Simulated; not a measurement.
Reactions of CH₆Cl₂O₂Si₂, SMILES `O[SiH](Cl)C[SiH](O)Cl`.

Computed with an electronic-structure code on PBE0-D4/def2-TZVP structures; ΔE is electronic, products minus reactants. CCSD(T)/CBS adds triple-zeta CCSD(T) − MP2 to the extrapolated MP2 energy (def2 sets, frozen cores). Functionals use def2-TZVPP. For Ge outer-core shells are correlated without core-valence functions, which leaves a few kJ/mol of doubt a bond. Scalar relativity is left out up to krypton. One conformer a species, not always the lowest.

```csv
reaction,B2PLYP (kJ/mol),CCSD(T)/CBS(def2) (kJ/mol)
`O[Si@H](Cl)C[Si@H](O)Cl` + `O[SiH2][SiH](F)Cl` → `O[Si@H](Cl)[Si@H](F)Cl` + `O[SiH2]C[SiH](O)Cl`,0,1
`O[Si@H](Cl)C[Si@H](O)Cl` + `O[SiH2]C[SiH2]O` → 2 `O[SiH2]C[SiH](O)Cl`,-10,-11
`O[Si@H](Cl)C[Si@H](O)Cl` + `C[SiH](O)F` → `O[Si@H](Cl)C[Si@@H](O)F` + `C[SiH](O)Cl`,-1,0
`O[Si@H](Cl)C[Si@H](O)Cl` + `O[Si](O)(F)F` → `O[SiH](Cl)O[Si](O)(F)F` + `C[SiH](O)Cl`,-119,-113
`O[Si@H](Cl)C[Si@H](O)Cl` + `O[SiH](O)O` → `O[SiH](O)O[SiH](O)Cl` + `C[SiH](O)Cl`,-119,-113
`O[Si@H](Cl)C[Si@H](O)Cl` + `C[SiH](O)O` → `C[Si@@H](O)O[Si@H](O)Cl` + `C[SiH](O)Cl`,-121,-116
`O[Si@H](Cl)C[Si@H](O)Cl` + `[OH][GeH2][CH2][GeH2][OH]` → 2 `[OH][GeH2][CH2][SiH](O)Cl`,-8,-8
`O[Si@H](Cl)C[Si@H](O)Cl` + `O[SiH](O)S` → `O[SiH](O)S[SiH](O)Cl` + `C[SiH](O)Cl`,-54,-54
```

Largest T1 diagnostic: 0.012, for `O[SiH](O)S[SiH](O)Cl`.

Wall times of runs on species here: PBE0-D4/def2-TZVP vibrational analysis (7 runs), 90 s to 2.5 min each. They ran on 2 threads of Arm Neoverse V1 (where recorded), plus one NVIDIA H100 GPU for one of the runs. Some shared hosts and GPUs; development build.
